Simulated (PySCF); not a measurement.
Calculation: PBE-D3(BJ)/def2-TZVP // BP86-D3(BJ)/def2-SVP (PySCF 2.14.0). All species are isolated molecules in the gas phase. 

Reference species: [Mo(CO)6] (neutral, multiplicity 1).

```json
{
  "LUMO": "-2.94 eV",
  "HOMO": "-6.51 eV",
  "HOMO–LUMO gap": "3.57 eV"
}
```

Changed species: [Mo(CO)5(CS)] (L = CS; the reference has L = CO).

Q: What does the change do to the LUMO, HOMO and HOMO–LUMO gap?

A: the LUMO falls by 0.37 eV, to -3.31 eV; the HOMO increases by 0.22 eV, to -6.29 eV; the HOMO–LUMO gap falls by 0.59 eV, to 2.98 eV.
